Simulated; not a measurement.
A made-up structure of C₂H₅OSi (charge +1), singlet:

```
9
angstrom
C -0.7995 0.2895 -0.9809
O 1.0711 0.2635 0.1755
C 0.3717 0.7383 -1.0715
Si -0.5577 -0.5982 0.7153
H -1.4737 0.5322 -1.8061
H 1.8262 -0.2727 -0.1130
H 1.3747 1.0556 0.6459
H -0.6154 -2.0677 0.6063
H -1.3274 0.0281 1.8061
```

It is relaxed with PBE-D4/def2-SVP and then PBE0-D4/def2-TZVP. Atoms count as bonded within 1.22 times the sum of their covalent radii (H–H: 0.88 Å). The end point is not checked to be a true minimum.

Does its bonding change? (A judgement: the text doesn't fix the answer.)

By the calculation: Yes. Formed: C3–Si4; broken: C1–Si4, O2–C3.

Where it ends: The first stage lowers the energy by 5.47 eV in 20 steps. It ends as C₂H₅OSi ([CH][C][SiH2][OH2]), total charge +1:
C1  (-1.474, 0.595, -1.789)
O2  (1.458, 0.063, 0.767)
C3  (-0.957, 0.149, -0.795)
Si4  (-0.272, -0.548, 0.689)
H5  (-1.934, 0.990, -2.671)
H6  (2.146, -0.298, 0.185)
H7  (1.656, 0.986, 0.989)
H8  (0.009, -1.989, 0.652)
H9  (-0.762, 0.020, 1.951)
(Å)

Labels in which every atom is bracketed show which atoms are joined, not bond orders.

For scale, one of the runs: PBE0-D4/def2-TZVP relaxation, 160 basis functions, launched by `dft run in.yaml --threads 2 --pin off --events-out ev --progress --plain --max-ram 4352MiB`. Hardware: 2 CPU threads of an Arm Neoverse V2, shared host. Wall time about 23 s.
